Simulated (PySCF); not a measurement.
Ga2(mu-Cl)2(F)4 (Cl2F4Ga2), SMILES [Ga]([F])([Cl])[F].[Cl][Ga]([F])[F] (of the two monomers; the molecule is their bridged dimer), neutral, multiplicity 1.

Coordinates come from a PBE0-D3(BJ)/def2-SVP optimisation. The isomer is the one that the SMILES or the coordinates give; other isomers of the formula were not compared.

Level of theory: r2SCAN/def2-TZVP in PySCF.

Isolated molecule, no solvent.

The total energy comes out as -5169.77489 hartree, the point group is D2h and the highest occupied level comes out as -9.83 eV. The lowest empty level comes out as -2.88 eV and the orbital gap is 6.96 eV. The dipole moment is 0.00 D and the quadrupole, principal values (traceless, Buckingham form, about the centre of nuclear charge) comes out as -8.94, -8.03, 16.97 D·Å.
